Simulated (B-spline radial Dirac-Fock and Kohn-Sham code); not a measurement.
## Compton profile of Sg⁷⁴⁺

System: Sg⁷⁴⁺ in the configuration [Ar] 3d10 4s2 4p2 (predicted ground configuration).

Input file task.json (cfg lists n, l and occupation; rrms is the nuclear radius in fm):

```json
{"items": [{
  "Z": 106,
  "q": 74,
  "cfg": [[1, 0, 2], [2, 0, 2], [2, 1, 6], [3, 0, 2], [3, 1, 6], [3, 2, 10], [4, 0, 2], [4, 1, 2]],
  "A": 269,
  "rrms": 5.9666,
  "do": ["scatter"],
  "s": [0.0, 0.05, 0.1, 0.15, 0.2, 0.25, 0.3, 0.35, 0.4, 0.45, 0.5, 0.6, 0.7, 0.8, 0.9, 1.0, 1.1, 1.2, 1.4, 1.6, 1.8, 2.0, 2.5, 3.0, 3.5, 4.0, 5.0, 6.0],
  "pz": [0, 0.1, 0.2, 0.3, 0.4, 0.5, 0.6, 0.8, 1.0, 1.2, 1.4, 1.6, 1.8, 2.0, 2.5, 3.0, 4.0, 5.0, 7.0, 10.0, 15.0, 20.0, 30.0, 40.0, 60.0, 100.0],
  "hv_scatter": [2000, 5000, 10000, 17479.3, 20000, 30000, 100000, 1000000]
}]}
```

Launch: `python xray_run.py task.json out`

Level of theory: the impulse approximation on relativistic Hartree-Fock (Dirac-Fock) wave functions, averaged over the configuration; a radial atomic solver. pz is in atomic units of momentum; subshell profiles are per electron, for a selection of subshells; open shells are spread over both j values by their weights.

```
 pz   J total   J 3s1/2   J 3p1/2   J 4s1/2   J 4p3/2
  0    0.8496    0.0455    0.0264    0.0768    0.0534
0.6    0.8473    0.0454    0.0264    0.0758    0.0534
0.8    0.8455    0.0452    0.0264    0.0751    0.0534
  1    0.8432    0.0451    0.0264    0.0741    0.0534
1.2    0.8405    0.0449    0.0264    0.0730    0.0534
1.4    0.8372    0.0446    0.0264    0.0717    0.0533
1.6    0.8335    0.0444    0.0264    0.0702    0.0533
1.8    0.8293    0.0441    0.0264    0.0685    0.0532
  2    0.8247    0.0437    0.0264    0.0667    0.0531
2.5    0.8115    0.0427    0.0264    0.0617    0.0526
  3    0.7960    0.0415    0.0264    0.0561    0.0518
  4    0.7598    0.0387    0.0263    0.0442    0.0488
  5    0.7193    0.0353    0.0261    0.0330    0.0441
  7    0.6375    0.0278    0.0253    0.0173    0.0305
 10    0.5358    0.0170    0.0226    0.0108    0.0125
 15    0.4037   0.00631    0.0153   0.00865   0.00606
 20    0.2840   0.00372   0.00807   0.00316   0.00472
 30    0.1373   0.00319   0.00163   0.00120  0.000751
 40   0.07314   0.00153  0.000955  0.000750  0.000477
 60   0.02613  0.000183  0.000738  8.24e-05  0.000251
100  0.006919  0.000101  0.000174  3.43e-05  2.65e-05
```

J(0) = 0.8496. The 4s1/2 subshell gives the largest part, 18 %.

Mean momentum ⟨p⟩ by subshell (a.u.): 1s1/2 152, 2s1/2 53.7, 2p1/2 68.6, 2p3/2 49.1, 3s1/2 26.2, 3p1/2 31.0, 3p3/2 25.4, 3d3/2 30.2, 3d5/2 28.7, 4s1/2 16.1, 4p1/2 18.1, 4p3/2 16.0.

Values without a named source are computed, but for edge energies of neutral atoms, which are taken from tables.
